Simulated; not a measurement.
Consider the hydrogenolysis of the Si–N bond: `C[Si](N)(O)Cl` + H₂ → `C[SiH](O)Cl` + NH₃.

Isolated molecules relaxed with PBE0-D4/def2-TZVP; ΔE leaves out vibrations. CBS: MP2 limit from def2 TZ/QZ plus the TZ coupled-cluster correction, frozen cores. This one scheme is used for every species. DFT in def2-TZVPP. Each species was taken in one conformer, which may not be the lowest.

```
       level  ΔE (eV)
      PBE-D4     0.52
     BLYP-D4     0.56
     ωB97X-V     0.53
      B2PLYP     0.50
        BLYP     0.42
       BHLYP     0.46
 HF/def2-SVP     0.34
MP2/def2-SVP     0.50
```

What does CCSD(T)/CBS give? (Estimate.)

Computed: +0.54 eV. The listed levels differ from it by -0.02, 0.02, -0.01, -0.04, -0.12, -0.08, -0.20, -0.04 eV.

Largest T1 diagnostic among the species: 0.010.

In def2-TZVPP, CCSD(T) changes the Hartree–Fock value by +0.13 eV (the triples alone add +0.03 eV) and MP2 changes it by +0.19 eV. From BLYP to BHLYP (50 % exact exchange), in def2-TZVPP and without D4, ΔE moves by +0.04 eV. The D4 term adds +0.11 eV with B3LYP and +0.06 eV with PBE0; it sums over pairs of atoms, weighted by their polarisabilities, and B3LYP, whose exchange is more repulsive, gets the larger term.

B3LYP here is the variant with VWN-RPA as its local correlation; programs differ in this.

CCSD(T)/CBS has its own doubt, a few kJ/mol and more with outer-core shells, so smaller differences from it don't rank the levels.

Wall-clock times of runs on species here (2 to 11 atoms): BLYP-D4/def2-TZVPP single point (4 runs), 0.1 to 2.9 s each; CCSD(T)/def2-SVP single point (4 runs), 0.1 to 5.5 s each; PBE0-D4/def2-TZVP relaxation (4 runs), 0.15 to 41 s each; PBE0-D4/def2-TZVP vibrational analysis (4 runs), 0.15 s to 2.9 min each. They ran on 2 to 4 threads of AMD EPYC 7R13 or Arm Neoverse V1 (where recorded). Some hosts were shared with other jobs. The program was a development build.
